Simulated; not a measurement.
Computed with an electronic-structure code on PBE0-D4/def2-TZVP structures; ΔE is electronic, products minus reactants. CCSD(T)/CBS adds triple-zeta CCSD(T) − MP2 to the extrapolated MP2 energy (def2 sets, frozen cores). Functionals use def2-TZVPP. Elements past krypton have def2 core potentials. For Nb, Se outer-core shells are correlated without core-valence functions, which leaves a few kJ/mol of doubt a bond. Scalar relativity is left out up to krypton. One conformer a species, not always the lowest.

Consider the substitution at a C–Si bond: `C[SiH](N)[SeH]` + `[NH]=[Nb]([OH])([OH])[F]` → `C[O][Nb](=[NH])([OH])[F]` + `N[SiH2][SeH]`.

`C[SiH](N)[SeH]`:

```xyz
11

C    -0.617    0.780    1.131
Si    0.225   -0.362   -0.073
N     1.065    0.601   -1.209
Se   -1.229   -1.617   -1.318
H    -1.300    1.455    0.612
H     0.118    1.378    1.680
H    -1.192    0.204    1.859
H     1.046   -1.353    0.682
H     1.442    1.498   -0.951
H     1.552    0.193   -1.989
H    -1.110   -2.775   -0.424
```

`[NH]=[Nb]([OH])([OH])[F]`:

Cartesian coordinates in Å:
```
N -0.615 -0.315 1.297
Nb -0.063 -0.268 -0.356
O -0.673 1.343 -1.149
O 1.833 -0.295 -0.358
F -0.748 -1.760 -1.276
H -0.963 -0.392 2.240
H -1.215 2.039 -0.776
H 2.443 -0.352 0.378
```

`C[O][Nb](=[NH])([OH])[F]`:

```xyz
11

C    -1.635   -1.162    0.274
O    -0.265   -0.935    0.450
Nb    1.139    0.171   -0.114
N     0.485    1.301   -1.273
O     1.814    1.146    1.372
F     2.497   -0.852   -0.932
H    -2.158   -1.016    1.224
H    -1.796   -2.192   -0.058
H    -2.052   -0.478   -0.472
H     0.126    1.924   -1.980
H     1.847    2.093    1.509
```

`N[SiH2][SeH]`:

Z-matrix (Å, degrees):
```
Si
Se 1 2.293
N 1 1.711 2 117.9
H 1 1.482 2 101.7 3 -119.9
H 1 1.482 2 109.2 3 121.1
H 2 1.469 1 93.5 3 -67.4
H 3 1.008 1 119.2 2 85.2
H 3 1.008 1 120.2 2 -57.6
```

Is it downhill or uphill in electronic energy at CCSD(T)/CBS, and by how much? (Estimate.)

The calculation gave: Uphill: ΔE = +92.5 kJ/mol.

What do these levels give: PBE-D4, PBE0-D4, PBE, r2SCAN, PBE0, MP2/CBS(def2)? (An estimate is asked.)

The calculation gave: PBE-D4 87.5, PBE0-D4 91.4, PBE 85.3, r2SCAN 91.2, PBE0 89.6, MP2/CBS(def2) 98.4 kJ/mol.

Largest T1 diagnostic among the species: 0.021, so the coupled-cluster value is less sure than usual.

In def2-TZVPP, CCSD(T) changes the Hartree–Fock value by +9.7 kJ/mol (the triples alone add −0.6 kJ/mol) and MP2 changes it by +15.7 kJ/mol. From PBE to PBE0 (25 % exact exchange), in def2-TZVPP and without D4, ΔE moves by +4.3 kJ/mol.

Wall-clock times of runs on species here (8 to 11 atoms): PBE-D4/def2-TZVPP single point (4 runs), 2.3 to 9.1 s each on 2 to 4 threads; PBE0-D4/def2-TZVPP single point (4 runs), 2.4 to 9.5 s each on 2 to 4 threads; PBE0-D4/def2-TZVP relaxation (4 runs), 20 to 92 s each on 2 to 4 threads, plus one NVIDIA H100 GPU for one of the runs; PBE0-D4/def2-TZVP vibrational analysis (2 runs), 1.7 to 2 min each on 2 to 4 threads; CCSD(T)/def2-TZVPP single point (4 runs), 15 s to 3.6 min each on 2 to 4 threads, plus one NVIDIA H100 GPU for one of the runs. They ran on Arm Neoverse V1 or Arm Neoverse V2 (where recorded). Some hosts and some GPUs were shared with other jobs. The program was a development build.
